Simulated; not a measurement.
C$_{3}$H$_{8}$BClFN, SMILES `CC(C)NB(F)Cl`, charge 0, multiplicity 1.

Task: Give a relaxed structure at PBE0-D4/def2-TZVP. (Estimate.)

Result: Computed: 
Cartesian coordinates in Å:
```
C -0.6765 1.3491 -0.4590
C -0.1385 0.3603 0.5641
C -1.0997 -0.7937 0.8057
N 1.2044 -0.1088 0.2187
B 1.6729 -0.8400 -0.8634
F 2.9720 -1.1362 -0.9304
Cl 0.6595 -1.4228 -2.1901
H -0.8289 0.8672 -1.4261
H 0.0173 2.1809 -0.5960
H -1.6356 1.7522 -0.1261
H -0.0229 0.8964 1.5113
H -2.0637 -0.4153 1.1534
H -1.2691 -1.3602 -0.1115
H -0.7047 -1.4752 1.5616
H 1.9135 0.1461 0.8879
```
Point group Cs.
This is one stationary point; other conformers may exist.

Wall-clock time of a run on this molecule (15 atoms): PBE0-D4/def2-TZVP relaxation, 21 s. It ran on one NVIDIA H100 GPU, with 2 threads of AMD EPYC 7R13. The host and GPU were shared, so the time is rough. The program was a development build.
